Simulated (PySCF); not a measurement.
Predicted microwave data (PBE0-D3(BJ)/def2-SVP geometry optimisation, gas phase (PySCF)) for one isomer of C6H4F4:

```
Rotational constants : A = 2363, B = 780.5, C = 769.9 MHz
Dipole components    : |μa| = 0.87 D, |μb| = 0.43 D, |μc| = 1.72 D
Inertial defect      : -204.87 u·Å²
κ                    : -0.99
```

Question: Which candidate fits, each taken in the one conformer that was computed?
A. `[F:1][C:2]1=[CH:3][CH2:4][C@@H:5]1[C:6]([F:7])=[C:8]([F:9])[F:10]` with C4–C5–C6–F7 -51°
B. `[CH2:1]=[CH:2]/[C:3](=[CH:4]/[F:5])[C:6]([F:7])=[C:8]([F:9])[F:10]` with C1–C2–C3–C4 176°, C2–C3–C6–F7 -46°
C. `FC1=C(C(F)(F)F)C=CC1`

Answer: A. It is FC1=CC[C@@H]1C(F)=C(F)F, a near-prolate asymmetric top, point group C1. The candidates at the same level (rigid rotor, commonest isotopes):

```tsv
SMILES	A (MHz)	B (MHz)	C (MHz)	μa (D)	μb (D)	μc (D)	Δ (u·Å²)	point group	rotor
C=C/C(=C/F)C(F)=C(F)F	1596	1167	784.8	1.75	1.00	0.71	-105.91	C1	asymmetric top
FC1=C(C(F)(F)F)C=CC1	2146	1121	848.8	3.25	0.87	0.01	-90.89	C1	asymmetric top
FC1=CC[C@@H]1C(F)=C(F)F	2363	780.5	769.9	0.87	0.43	1.72	-204.87	C1	near-prolate asymmetric top
```

`C=C/C(=C/F)C(F)=C(F)F` has B 49 % too high; `FC1=C(C(F)(F)F)C=CC1` has B 44 % too high. No structure here is proved a minimum.

Cost: 3 timed runs behind this (PBE0-D3(BJ)/def2-SVP geometry optimisation; inputs of 14 atoms) took 62 s to 2.4 min of wall time each, on one thread of Arm Neoverse V1 or Arm Neoverse V2 (where recorded). Some hosts were shared with other jobs, which can slow a run.
